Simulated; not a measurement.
`C[CH](F)[GaH2]` + `[SiH3][SnH3]` → `[GaH2][SiH2][SnH3]` + `CCF`  (formal exchange of groups at a Ga–C bond)

Isolated molecules relaxed with PBE0-D4/def2-TZVP; ΔE leaves out vibrations. CBS: MP2 limit from def2 TZ/QZ plus the TZ coupled-cluster correction, frozen cores. Functionals use def2-TZVPP. def2 core potentials past Kr. For Ga, Sn outer-core shells are correlated without core-valence functions, which leaves a few kJ/mol of doubt a bond. Scalar relativity is left out up to krypton.

(1) Is it downhill or uphill in electronic energy at CCSD(T)/CBS, and by how much? (Best estimate.)

(2) What do these levels give: LDA (SPW92), PBE-D4, revPBE-D4, BLYP-D4, BHLYP-D4, MP2/CBS(def2)? (Estimate.)

Largest T1 diagnostic among the species: 0.014.

Answers

(1) Computed: Downhill: ΔE = -65.6 kJ/mol.

(2) Computed: LDA (SPW92) -68.5, PBE-D4 -71.3, revPBE-D4 -67.8, BLYP-D4 -61.7, BHLYP-D4 -70.1, MP2/CBS(def2) -64.3 kJ/mol.

From BLYP to BHLYP (50 % exact exchange), in def2-TZVPP and without D4, ΔE moves by −4.6 kJ/mol. Leaving LDA and LC-ωPBE aside and taking each functional with its dispersion term where it has one, the values, not all of them listed here, spread over 13.5 kJ/mol, from HSE06-D4 to CAM-B3LYP-D4.

Wall times of runs on species here (8 to 10 atoms): revPBE-D4/def2-TZVPP single point (4 runs), 1.3 to 2.8 s each; PBE0-D4/def2-TZVP vibrational analysis (4 runs), 30 s to 2.1 min each. They ran on 2 to 4 threads of Arm Neoverse V1 or Arm Neoverse V2 (where recorded). Some hosts were shared, and the program was a development build.
